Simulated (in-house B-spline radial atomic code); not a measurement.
## Binding energies in Am

NIST's tabulated ground configuration is [Rn] 5f7 7s2; each binding energy is the energy of the ion with one electron taken from that subshell, relaxed, less that of the parent. Computed with a B-spline radial code for spherical atoms: Dirac-Hartree-Fock, average of configuration, Fermi nucleus of rms radius 5.9048 fm. Energies include first-order Breit, QED and recoil terms.

```
subshell  X-ray name  binding energy (eV)  -ε (eV)  relaxation (eV)
      2s          L1              23816.2  23999.9             67.3
   2p1/2          L2              22953.7  23143.7             73.4
      3s          M1               6143.2   6207.9             39.7
   3p1/2          M2               5752.5   5818.1             41.4
   3p3/2          M3                 4712   4762.5             37.7
   3d3/2          M4               4102.3   4152.9             41.5
   3d5/2          M5               3897.6   3944.2             40.3
   4p1/2          N2               1452.5   1478.7             20.4
   4p3/2          N3               1174.5   1195.6             18.4
   4d3/2          N4                891.2    911.4             18.8
   4d5/2          N5                840.6    859.6             18.2
      5s          O1                  376    387.1              9.7
   5p1/2          O2                303.2    313.7              9.3
   5p3/2          O3                  236    244.6              8.2
   5d3/2          O4                126.7    134.0              7.2
   5d5/2          O5                116.6    123.4              6.9
      6s          P1                 58.2    61.33             2.86
   6p1/2          P2                35.03    37.76             2.55
   6p3/2          P3                 24.1    26.05             1.91
      7s           -                    5     5.20             0.19
      5f           -                 4.81     8.46             3.79
```

Relaxation = -ε minus the binding energy without Breit, QED and recoil terms.

Emission lines follow as differences of binding energies, with λ = 12398.42 eV·Å / E:

| line | holes | energy (eV) | wavelength (Å) |
| --- | --- | --- | --- |
| L2-M4 | 2p1/2 → 3d3/2 | 18851.4 | 0.65769 |
| L1-M3 | 2s → 3p3/2 | 19104.2 | 0.64899 |
| L2-N4 | 2p1/2 → 4d3/2 | 22062.5 | 0.56197 |

What does it cost to remove both a 3p3/2 and a 3d3/2 electron?

8905.3 eV, which is 91.1 eV more than the two single binding energies together.

What does it cost to remove both a 2p1/2 and a 4d5/2 electron?

23843 eV, which is 49.23 eV more than the two single binding energies together.

Run times: 40 timed runs behind this took 1.8 to 2.3 s of wall time each (median 2 s), on one thread (processor not recorded).
